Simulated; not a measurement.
Species: Re. Configuration: [Xe] 4f14 5d4 6s2 6p1 (not the ground configuration). Method: Dirac Kohn-Sham, LDA (Slater exchange, Perdew-Wang correlation), spin-unpolarised, spherical densities, point nucleus; open shells are shared between the two j in proportion to 2j + 1; computed with a radial shooting solver on a logarithmic mesh with Libxc functionals.

Normalised radial functions P(r) = r R(r) (large component), r in bohr:

r           4f7/2    5d3/2    7s1/2
0.0009413  0.0000   0.0000   0.0063
0.001317   0.0000   0.0000   0.0080
0.001858   0.0000   0.0001   0.0102
0.002621   0.0000   0.0001   0.0127
0.003697   0.0000   0.0003   0.0153
0.005173   0.0000   0.0006   0.0176
0.007298   0.0000   0.0015   0.0187
0.01029    0.0001   0.0034   0.0175
0.01452    0.0003   0.0080   0.0123
0.02032    0.0011   0.0177   0.0020
0.02866    0.0039   0.0383  -0.0127
0.04043    0.0124   0.0772  -0.0263
0.05657    0.0363   0.1376  -0.0275
0.0798     0.0994   0.2114  -0.0067
0.1126     0.2414   0.2488   0.0283
0.1588     0.5043   0.1660   0.0401
0.2222     0.8670  -0.0674  -0.0010
0.3134     1.2143  -0.3263  -0.0558
0.4421     1.3258  -0.3278  -0.0333
0.6236     1.1209   0.0347   0.0586
0.8727     0.7427   0.5140   0.0909
1.231      0.3703   0.7987  -0.0053
1.736      0.1333   0.7481  -0.1381
2.449      0.0321   0.4947  -0.1577
3.427      0.0048   0.2405  -0.0193
4.835      0.0003   0.0786   0.2005
6.819      0.0000   0.0155   0.3491
9.543      0.0000   0.0016   0.3353
13.46      0.0000   0.0001   0.2075
18.99      0.0000   0.0000   0.0846
26.78      0.0000   0.0000   0.0220

4f7/2: eigenvalue -45.600 eV, 0 radial nodes, <r> = 0.584 bohr, 90 % of the charge inside 0.962 bohr. 5d3/2: eigenvalue -9.271 eV, 2 radial nodes at r = 0.205, 0.608 bohr, <r> = 1.78 bohr, 90 % of the charge inside 2.78 bohr. 7s1/2 (empty): eigenvalue -0.414 eV, 6 radial nodes at r = 0.0214, 0.0855, 0.221, 0.505, 1.22, 3.54 bohr, <r> = 9.50 bohr, 90 % of the charge inside 14.3 bohr.

Cost: the calculation behind this took 0.19 s on one thread (processor not recorded).
